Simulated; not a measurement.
Ionisation ladder of radon, from Rn44+ to Rn65+. Each ion is in the ground configuration listed by NIST, and IE = E(next ion) - E(this ion). Calculated with a radial shooting solver on a logarithmic mesh with Libxc functionals: scalar-relativistic Kohn-Sham, BLYP, spin-polarised, spherical densities, finite nucleus; open shells are filled with parallel spins first (spin-orbit coupling, left out, can overturn this in heavy ions); Fermi nuclear charge, rms radius 5.6915 fm.

species      configuration  E (hartree)  IE, Delta-SCF (eV)  -e(HOMO) (eV)     HOMO  <r> HOMO (bohr)  IE, NIST (eV)       kind  error (eV)
Rn44+             [Kr] 4d6  -22280.5631              2304.6         2273.8  4d down            0.344           2293     theory       +11.6
Rn45+             [Kr] 4d5  -22195.8723              2386.2         2354.6    4d up            0.341           2357     theory       +29.2
Rn46+             [Kr] 4d4  -22108.1804              2452.8         2420.9    4d up            0.339           2467     theory       -14.2
Rn47+             [Kr] 4d3  -22018.0430              2519.7         2487.7    4d up            0.337           2535     theory       -15.3
Rn48+             [Kr] 4d2  -21925.4464              2586.9         2554.8    4d up            0.335           2606     theory       -19.1
Rn49+             [Kr] 4d1  -21830.3794              2654.3         2622.1    4d up            0.333           2674     theory       -19.7
Rn50+                 [Kr]  -21732.8342              3005.5         2974.4       4p            0.335           2944     theory       +61.5
Rn51+    [Ar] 3d10 4s2 4p5  -21622.3830              3071.7         3040.8  4p down            0.333           3010     theory       +61.7
Rn52+    [Ar] 3d10 4s2 4p4  -21509.4994              3137.3         3106.7  4p down            0.332           3082     theory       +55.3
Rn53+    [Ar] 3d10 4s2 4p3  -21394.2056              3221.9         3189.9    4p up            0.330           3149     theory       +72.9
Rn54+    [Ar] 3d10 4s2 4p2  -21275.8025              3289.8         3258.0    4p up            0.329           3433     theory      -143.2
Rn55+    [Ar] 3d10 4s2 4p1  -21154.9058              3356.7         3325.5    4p up            0.327           3510     theory      -153.3
Rn56+        [Ar] 3d10 4s2  -21031.5491              3717.9         3686.5       4s            0.315           3699     theory       +18.9
Rn57+        [Ar] 3d10 4s1  -20894.9197              3795.2         3763.0    4s up            0.314           3777  semi-emp.       +18.2
Rn58+            [Ar] 3d10  -20755.4496              6227.7         6154.4       3d            0.146           6169     theory       +58.7
Rn59+             [Ar] 3d9  -20526.5848              6382.6         6308.8  3d down            0.145           6318     theory       +64.6
Rn60+             [Ar] 3d8  -20292.0289              6538.4         6464.1  3d down            0.144           6476     theory       +62.4
Rn61+             [Ar] 3d7  -20051.7481              6694.9         6620.4  3d down            0.143           6646     theory       +48.9
Rn62+             [Ar] 3d6  -19805.7139              6852.0         6777.2  3d down            0.142           6807     theory       +45.0
Rn63+             [Ar] 3d5  -19553.9064              7054.7         6977.3    3d up            0.141           6964     theory       +90.7
Rn64+             [Ar] 3d4  -19294.6504              7217.7         7139.8    3d up            0.140           7283     theory       -65.3
Rn65+             [Ar] 3d3  -19029.4036              7381.6         7303.3    3d up            0.139           7450     theory       -68.4

Reference values: NIST Atomic Spectra Database (exp. = measured, semi-emp. = semi-empirical, theory = theoretical value adopted there). The ionisation energy per charge of the ion left behind rises most, in proportion, at Rn58+ ([Ar] 3d10), from 65.434 to 105.55 eV. Open shells are spherical and high-spin; term and fine-structure splittings are not resolved. Spin-orbit splitting is averaged out at the scalar-relativistic level.

Cost: 23 timed runs behind this took 0.11 to 0.19 s of wall time each (median 0.16 s), on one thread (processor not recorded).
